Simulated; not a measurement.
Z-matrix (Å, degrees):
```
C
C 1 1.3699
H 2 1.0880 1 124.62
H 1 1.0913 2 124.13 3 17.18
Si 2 1.8425 3 132.03 1 143.76
Si 1 1.8593 4 132.62 2 -176.23
H 6 1.4829 1 110.58 4 -103.59
H 6 1.4896 7 109.31 1 -132.23
```
Charge +1, spin multiplicity 2.

Level of theory: frozen-core CCSD(T)/cc-pVTZ // PBE0-D4/def2-TZVP. The geometry is that of the parent before the electron was removed.

* **HF energy**: -655.62623 Ha
* **MP2 correlation energy**: -0.49809 Ha

Question: Estimate the CCSD correlation energy, the (T) correction, the total energy and the T1 diagnostic.

Answer: 
```yaml
CCSD correlation energy: -0.53854 Ha
"(T) correction": -0.02918 Ha
CCSD(T) total energy: -656.19395 Ha
T1 diagnostic: 0.023
```
